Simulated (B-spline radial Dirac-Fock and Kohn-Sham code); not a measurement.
Cm⁸⁵⁺: eigenvalues, ΔSCF and the reference

System: Cm⁸⁵⁺, configuration [Ne] 3s1.

The density-functional columns are spherical, spin-unpolarised Dirac-Kohn-Sham results without Breit or QED terms: −ε is minus the orbital energy of the initial state and ΔSCF the difference of two total energies. The reference in the last column comes from relaxed Dirac-Fock hole states (ΔSCF) with Breit and QED corrections and a finite nucleus. All numbers are from a radial B-spline solver, in eV; a selection of levels is shown. For the 1s level of heavy atoms much of the gap between ΔSCF and the reference is the Breit and QED part, -835.8 eV here; for other levels the error of the functional can be larger.

```tsv
level	LDA −ε	LDA ΔSCF	Dirac-Fock
L2	32213.5	32494.6	32324.5
L3	27332.6	27557.0	27494.9
M1	13492.6	13575.8	13546.3
```

For the outermost level NIST gives 13550 ± 220 eV (theoretical); the differences from it are LDA −ε -57.38, LDA ΔSCF +25.80, Dirac-Fock -3.70 eV.

Values without a named source are computed, but for edge energies of neutral atoms, which are taken from tables.
